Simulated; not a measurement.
Reactions of GeH₇NOSi (`[NH2][GeH2][SiH2]O`).

Gas-phase electronic energies from the program, PBE0-D4/def2-TZVP geometries. CCSD(T)/CBS is the MP2 limit (def2-TZVPP, def2-QZVPP) plus CCSD(T) − MP2 in def2-TZVPP, frozen cores. This one scheme is used for every species. For Ge outer-core shells are correlated without core-valence functions, which leaves a few kJ/mol of doubt a bond. Scalar relativity is left out up to krypton. Each species was taken in one conformer, which may not be the lowest.

Task: Order these by ΔE at CCSD(T)/CBS, lowest first. (Best estimate.)
A. `[NH2][GeH2][SiH2]O` + `F[SiH3]` → `[NH2][GeH2][SiH2]F` + `O[SiH3]`
B. `[NH2][GeH2][SiH2]O` + `[SiH3]O[SiH3]` → `O[SiH2][SiH2]O[SiH3]` + `[NH2][GeH3]`
C. `[NH2][GeH2][SiH2]O` + `C[SiH](N)O` → `C[SiH](O)N[SiH2]O` + `[NH2][GeH3]`
D. `[NH2][GeH2][SiH2]O` + `NB(F)S` → `[NH2][GeH2][SiH](N)O` + `FBS`

Result: C (-0.70 eV), A (+0.12 eV), B (+0.30 eV), D (+0.46 eV).

Largest T1 diagnostic: 0.014, for `FBS`.

Wall times of runs on species here: PBE0-D4/def2-TZVP vibrational analysis (7 runs), 7.5 s to 4 min each. They ran on 2 to 4 threads of Arm Neoverse V1 or Arm Neoverse V2 (where recorded). Some shared hosts; development build.
